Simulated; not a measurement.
Consider the formal exchange of groups at the Si–Si bond: `C=N[SiH](C)[SiH3]` + `C1[SiH2]N[SiH2]1` → `[SiH3]C1[SiH2]N[SiH2]1` + `C=N[SiH2]C`.

Isolated molecules relaxed with PBE0-D4/def2-TZVP; ΔE leaves out vibrations. CCSD(T)/CBS is the MP2 limit (def2-TZVPP, def2-QZVPP) plus CCSD(T) − MP2 in def2-TZVPP, frozen cores. DFT in def2-TZVPP. B3LYP here is the variant with VWN-RPA as its local correlation; programs differ in this. One conformer a species, not always the lowest.

`C=N[SiH](C)[SiH3]`:

Cartesian coordinates in Å:
```
C -0.845 -1.800 -1.345
N 0.095 -1.607 -0.534
Si 0.722 -0.043 -0.066
C 0.021 1.400 -1.038
Si 0.265 0.172 2.222
H -1.380 -1.001 -1.883
H -1.187 -2.819 -1.563
H 2.194 -0.112 -0.274
H 0.215 1.288 -2.108
H -1.057 1.502 -0.892
H 0.491 2.330 -0.710
H -1.208 0.171 2.448
H 0.808 1.461 2.736
H 0.867 -0.940 3.006
```

`C1[SiH2]N[SiH2]1`:

Z-matrix (Å, degrees):
```
Si
N 1 1.733
Si 1 2.572 2 42.1
C 1 1.885 2 89.1 3 -0.0
H 1 1.491 2 114.7 3 -117.7
H 1 1.491 2 114.7 3 117.7
H 2 1.004 1 132.1 3 -179.9
H 3 1.491 1 126.4 2 87.6
H 3 1.491 1 126.4 2 -87.6
H 4 1.090 1 115.1 2 -115.9
H 4 1.090 1 115.1 2 115.9
```

`[SiH3]C1[SiH2]N[SiH2]1`:

Z-matrix (Å, degrees):
```
Si
C 1 1.886
Si 1 2.562 2 47.2
N 1 1.730 2 89.4 3 2.4
H 1 1.490 2 114.5 3 -115.3
H 1 1.490 2 115.2 3 119.5
Si 2 1.859 1 115.8 3 -116.6
H 2 1.092 1 113.7 3 114.0
H 3 1.490 1 128.1 2 90.7
H 3 1.490 1 124.5 2 -92.8
H 4 1.004 1 132.2 2 176.9
H 7 1.489 2 111.5 1 168.7
H 7 1.488 2 109.4 1 49.0
H 7 1.489 2 111.5 1 -70.7
```

`C=N[SiH2]C`:

Cartesian coordinates in Å:
```
C -0.262 2.192 0.026
N -0.527 1.082 -0.501
Si -0.495 -0.439 0.359
C 0.701 -1.584 -0.494
H -0.294 3.112 -0.571
H 0.012 2.325 1.086
H -0.102 -0.236 1.789
H -1.875 -0.989 0.316
H 0.421 -1.717 -1.541
H 0.705 -2.564 -0.011
H 1.716 -1.181 -0.458
```

| level | ΔE (kJ/mol) | difference from CCSD(T)/CBS |
| --- | --- | --- |
| r2SCAN-D4 | -16.5 | 7.9 |
| PBE0-D4 | -13.7 | 10.7 |
| B3LYP-D4 | -18.6 | 5.8 |
| ωB97X-V | -20.7 | 3.7 |
| PBE | -5.5 | 18.9 |
| PBE0 | -11.8 | 12.6 |
| SCS-MP2/def2-TZVPP | -30.9 | -6.5 |
| CCSD(T)/def2-TZVPP | -23.4 | 1.0 |
| MP2/def2-QZVPP | -32.2 | -7.8 |
| MP2/CBS(def2) | -32.3 | -7.9 |
| CCSD(T)/CBS | -24.4 | 0 |

Largest T1 diagnostic among the species: 0.013.

From PBE to PBE0 (25 % exact exchange), in def2-TZVPP and without D4, ΔE moves by −6.3 kJ/mol. The D4 term adds −3.9 kJ/mol with B3LYP and −1.9 kJ/mol with PBE0; it sums over pairs of atoms, weighted by their polarisabilities, and B3LYP, whose exchange is more repulsive, gets the larger term.

CCSD(T)/CBS has its own doubt, a few kJ/mol and more with outer-core shells, so smaller differences from it don't rank the levels.

Wall-clock times of runs on species here (11 to 14 atoms): PBE0-D4/def2-TZVPP single point (4 runs), 2.5 to 7 s each; B3LYP-D4/def2-TZVPP single point (4 runs), 3.9 to 12 s each; wB97X-V/def2-TZVPP single point (4 runs), 6.5 to 18 s each; MP2/def2-QZVPP single point (4 runs), 20 to 60 s each; PBE0-D4/def2-TZVP vibrational analysis (2 runs), 2 to 3.6 min each; CCSD(T)/def2-TZVPP single point (4 runs), 75 s to 22 min each. They ran on 2 to 4 threads of various Arm Neoverse processors (where recorded). Some hosts were shared with other jobs. The program was a development build.
